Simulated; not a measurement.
Species: Am III. Configuration: [Rn] 5f7. Calculated with a radial shooting solver on a logarithmic mesh with Libxc functionals: Dirac Kohn-Sham, PBEsol, spin-unpolarised, spherical densities, finite nucleus; open shells fill j = l - 1/2 first; Fermi nuclear charge, rms radius 5.9048 fm.

Normalised radial functions P(r) = r R(r) (large component), r in bohr:

| r | 5d5/2 | 6s1/2 | 6d3/2 |
|---|---|---|---|
| 0.0005305 | 0.0000 | 0.0491 | 0.0000 |
| 0.0007247 | 0.0000 | 0.0603 | 0.0000 |
| 0.000998 | 0.0000 | 0.0736 | 0.0000 |
| 0.001363 | 0.0000 | 0.0882 | 0.0000 |
| 0.001878 | 0.0001 | 0.1041 | 0.0001 |
| 0.002565 | 0.0003 | 0.1192 | 0.0002 |
| 0.003504 | 0.0006 | 0.1312 | 0.0004 |
| 0.004826 | 0.0015 | 0.1361 | 0.0008 |
| 0.006593 | 0.0036 | 0.1273 | 0.0016 |
| 0.009079 | 0.0084 | 0.0968 | 0.0034 |
| 0.0124 | 0.0188 | 0.0397 | 0.0070 |
| 0.01695 | 0.0406 | -0.0438 | 0.0141 |
| 0.02334 | 0.0850 | -0.1393 | 0.0278 |
| 0.03188 | 0.1624 | -0.1997 | 0.0505 |
| 0.0439 | 0.2846 | -0.1649 | 0.0845 |
| 0.05998 | 0.4252 | -0.0029 | 0.1207 |
| 0.08194 | 0.5077 | 0.2118 | 0.1365 |
| 0.1128 | 0.3863 | 0.2696 | 0.0924 |
| 0.1542 | -0.0245 | 0.0067 | -0.0271 |
| 0.2123 | -0.5566 | -0.3543 | -0.1634 |
| 0.29 | -0.6877 | -0.2653 | -0.1691 |
| 0.3962 | -0.1059 | 0.2982 | 0.0202 |
| 0.5456 | 0.8343 | 0.5520 | 0.2565 |
| 0.7454 | 1.2778 | -0.0447 | 0.2562 |
| 1.027 | 0.9821 | -0.8480 | -0.0493 |
| 1.402 | 0.4534 | -0.9929 | -0.4293 |
| 1.916 | 0.1253 | -0.6013 | -0.6539 |
| 2.639 | 0.0178 | -0.1999 | -0.6339 |
| 3.605 | 0.0012 | -0.0358 | -0.4382 |
| 4.964 | 0.0000 | -0.0027 | -0.2045 |
| 6.782 | 0.0000 | -0.0001 | -0.0585 |
| 9.265 | 0.0000 | 0.0000 | -0.0086 |

5d5/2: eigenvalue -119.45 eV, 2 radial nodes at r = 0.152, 0.411 bohr, <r> = 0.838 bohr, 90 % of the charge inside 1.22 bohr. 6s1/2: eigenvalue -63.832 eV, 5 radial nodes at r = 0.0145, 0.0602, 0.155, 0.340, 0.734 bohr, <r> = 1.39 bohr, 90 % of the charge inside 1.98 bohr. 6d3/2 (empty): eigenvalue -13.469 eV, 3 radial nodes at r = 0.145, 0.386, 0.986 bohr, <r> = 2.68 bohr, 90 % of the charge inside 4.05 bohr.

Cost: the calculation behind this took 0.27 s of wall time on one thread of Arm Neoverse N1. The host was shared with other jobs, which can slow a run.
